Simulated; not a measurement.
## Redistribution: C2H4F2 + C3H6I2 → C2H3F2I + C3H7I

Species: C2H4F2 (1,2-difluoroethane) `FCCF`, singlet; C3H6I2 (1,2-diiodopropane) `CC(I)CI`, singlet; C2H3F2I `FCC(F)I`, singlet; C3H7I (2-iodopropane) `CC(C)I`, singlet. The partners trade H for I; both sit on C, so the bond types are kept.

Shapes, held fixed at every level: PBE0-D4/def2-TZVP. Flexible molecules stand in one conformer, not always the lowest. Programs: an electronic-structure code. The zero-point and thermal change to 298 K, harmonic and unscaled (PBE0-D4/def2-TZVP), is -1.8 kJ/mol.

```tsv
level	kind	ΔH(298 K) (kJ/mol)	less CCSD(T)/def2-TZVPP
BHLYP-D4/def2-TZVPP	global hybrid	+8.8	+1.7
wB97M-V/def2-TZVPP	range-separated hybrid	+2.9	-4.2
wB97X-V/def2-TZVPP	range-separated hybrid	+2.9	-4.2
B2PLYP/def2-TZVPP	double hybrid	+5.2	-1.9
MP2/def2-SVP	perturbation theory	+7.2	+0.1
MP2/def2-TZVPP	perturbation theory	+10.3	+3.2
CCSD/def2-TZVPP	coupled cluster or CI	+7.4	+0.3
CCSD(T)/def2-TZVPP	coupled cluster or CI	+7.1	0.0
```

The highest level, CCSD(T)/def2-TZVPP, gives ΔH(298 K) = +7.1 kJ/mol; the levels span +2.9 to +10.3. The column of differences is taken from that level and isn't an error. No measured value is set beside it here. For atoms past krypton def2 sets carry core potentials with scalar relativity. Outer-core shells of I are correlated, in sets that cover them unevenly.

Run times: 28 timed runs behind this (inputs of 8 to 11 atoms) needed 1 s to 2.6 min of wall time each (median 6.5 s), on 2 to 4 threads of various AMD EPYC and Arm Neoverse processors, plus one NVIDIA H100 GPU for 7 of the runs. The hosts and some GPUs were shared with other jobs. The program was a development build.
